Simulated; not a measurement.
# Molecular dynamics of C$_{2}$H$_{9}$AlO

Input file:

```yaml
crystal:
  periodic: [false, false, false]
  atoms:
    - { symbol: Al, position_ang: [0.047, -0.1438, -0.0163] }
    - { symbol: H, position_ang: [1.5487, 0.6255, -1.0959] }
    - { symbol: C, position_ang: [0.7648, -0.9849, 1.632] }
    - { symbol: C, position_ang: [-1.4215, -0.546, -1.2918] }
    - { symbol: H, position_ang: [1.1007, 1.3842, -0.6577] }
    - { symbol: O, position_ang: [0.3229, 2.0094, 0.1462] }
    - { symbol: H, position_ang: [1.8499, -0.8392, 1.6844] }
    - { symbol: H, position_ang: [0.3546, -0.5093, 2.5298] }
    - { symbol: H, position_ang: [0.5799, -2.0583, 1.7324] }
    - { symbol: H, position_ang: [-1.6937, -1.6027, -1.3514] }
    - { symbol: H, position_ang: [-2.344, 0.0017, -1.0726] }
    - { symbol: H, position_ang: [-1.1168, -0.239, -2.3002] }
    - { symbol: H, position_ang: [0.0075, 2.9023, 0.061] }
magnetization:
  spin_polarized: true
basis:
  gaussian: { orbitals: "6-31G" }
hamiltonian:
  xc: b3lyp
  dispersion: d4
md:
  timestep: 0.5
  n_steps: 150
  ensemble: nve
  temperature: 300.0
  initial_velocities: maxwell_boltzmann
  seed: 450263
```

Run as:

```bash
$ dft run input.yaml --threads 1 --pin off --max-ram 2048MiB --backend cpu --events-out ev --progress --plain --runs-dir out
```

It starts from a rough guess of a transition structure, not a stationary point.

Output, in part (step lines, the closing report, with atoms numbered from 0):

```
md step     0: t =     0.00 fs  T =   300.0 K  F+E_penalty+E_count = -10863.55587870 eV  E_kin = 0.426558 eV  conserved = -10863.12932070 eV  (26 SCF iters)
[... lines left out ...]
Total energy: -10863.76963825 eV, -399.2361704780 hartree
Atom 0 at     0.410170    -0.334165    -0.353366 Å, force    -1.391315     0.551639     1.991180 eV/Å
Atom 1 at     1.642349     0.262232    -1.052282 Å, force     0.908731     0.074085    -0.815155 eV/Å
Atom 2 at     0.431600    -0.767183     1.606125 Å, force     0.332286    -0.319033     0.657651 eV/Å
Atom 3 at    -1.477214    -0.464688    -0.923404 Å, force     0.264644     0.746116    -0.873990 eV/Å
Atom 4 at     1.047517     2.423230     0.084162 Å, force    -1.372580    -0.026121     0.607056 eV/Å
Atom 5 at     0.161111     1.991725     0.255182 Å, force    -0.758050     0.558165     0.722049 eV/Å
Atom 6 at     1.416131    -0.886706     2.128861 Å, force    -0.593689     0.250419    -0.376061 eV/Å
Atom 7 at    -0.088401     0.136402     2.030292 Å, force     0.381188    -0.684884    -0.082848 eV/Å
Atom 8 at    -0.173001    -1.662921     1.889190 Å, force     0.222576     0.495601    -0.271964 eV/Å
Atom 9 at    -1.854574    -1.325416    -1.440872 Å, force    -0.126139    -1.071783    -0.005497 eV/Å
Atom 10 at    -2.134432    -0.247064    -0.063557 Å, force     0.211433     0.057113    -0.274647 eV/Å
Atom 11 at    -1.566976     0.302277    -1.713111 Å, force    -0.344484     0.360047     0.376862 eV/Å
Atom 12 at    -0.520825     2.476139     0.878362 Å, force     2.265398    -0.991364    -1.654635 eV/Å
Dipole moment:     0.028344     0.674074     0.130913 e Å
```

The steps, from the saved trajectory:

| time (fs) | T (K) | potential energy less start (eV) | conserved less start (meV/atom) |
| --- | --- | --- | --- |
| 0 | 300 | 0.000 | 0.00 |
| 2.5 | 207 | 0.135 | 0.19 |
| 5 | 276 | 0.035 | 0.05 |
| 7.5 | 270 | 0.044 | 0.16 |
| 10 | 412 | -0.159 | 0.04 |
| 12.5 | 447 | -0.209 | 0.02 |
| 15 | 433 | -0.187 | 0.18 |
| 17.5 | 533 | -0.331 | -0.03 |
| 20 | 462 | -0.229 | 0.16 |
| 22.5 | 608 | -0.442 | -0.24 |
| 25 | 492 | -0.271 | 0.13 |
| 27.5 | 574 | -0.390 | 0.01 |
| 30 | 514 | -0.302 | 0.15 |
| 32.5 | 569 | -0.384 | -0.06 |
| 35 | 505 | -0.292 | -0.04 |
| 37.5 | 526 | -0.321 | 0.01 |
| 40 | 576 | -0.393 | -0.01 |
| 42.5 | 604 | -0.431 | 0.11 |
| 45 | 647 | -0.492 | 0.05 |
| 47.5 | 659 | -0.510 | 0.08 |
| 50 | 717 | -0.595 | -0.09 |
| 52.5 | 694 | -0.561 | -0.07 |
| 55 | 751 | -0.643 | -0.10 |
| 57.5 | 698 | -0.565 | 0.10 |
| 60 | 708 | -0.580 | 0.00 |
| 62.5 | 587 | -0.406 | 0.21 |
| 65 | 688 | -0.552 | -0.08 |
| 67.5 | 620 | -0.453 | 0.09 |
| 70 | 644 | -0.492 | -0.23 |
| 72.5 | 433 | -0.188 | 0.09 |
| 75 | 451 | -0.213 | 0.06 |

The run went to its last step. The conserved energy stayed within 0.38 meV per atom of its start (net change 0.062 meV per atom), so the integration is sound. The kinetic energy rose, since the run started high on the potential surface and went downhill. It ends in pieces (C2H7Al + H2O), so much of that is their flight and rotation, not heat. A run of 0.075 ps of so small a system gives no equilibrium averages. The orbitals were unrestricted but ended closed-shell. Limits of this set-up: no polarisation functions.

The planned step would form Al1–O6, H2–H5 and break Al1–H2, H5–O6. These pairs go: Al1–O6 2.18 → 2.42 Å, H2–H5 0.98 → 2.51 Å, Al1–H2 2.00 → 1.54 Å, H5–O6 1.28 → 1.00 Å. In the last frame they stand as before the step (other bonds may differ from the relaxed reactants and products). It ends as C2H7Al + H2O. Pairs count as bonded within 1.25 times the sum of covalent radii (0.12 Å more for H–H).

Last frame:

```xyz
13
Properties=species:S:1:pos:R:3
Al 0.410 -0.334 -0.353
H 1.642 0.262 -1.052
C 0.432 -0.767 1.606
C -1.477 -0.465 -0.923
H 1.048 2.423 0.084
O 0.161 1.992 0.255
H 1.416 -0.887 2.129
H -0.088 0.136 2.030
H -0.173 -1.663 1.889
H -1.855 -1.325 -1.441
H -2.134 -0.247 -0.064
H -1.567 0.302 -1.713
H -0.521 2.476 0.878
```

Run time: 10 min on 1 thread of Arm Neoverse V2, with other jobs on the host, peak memory 0.18 GiB.
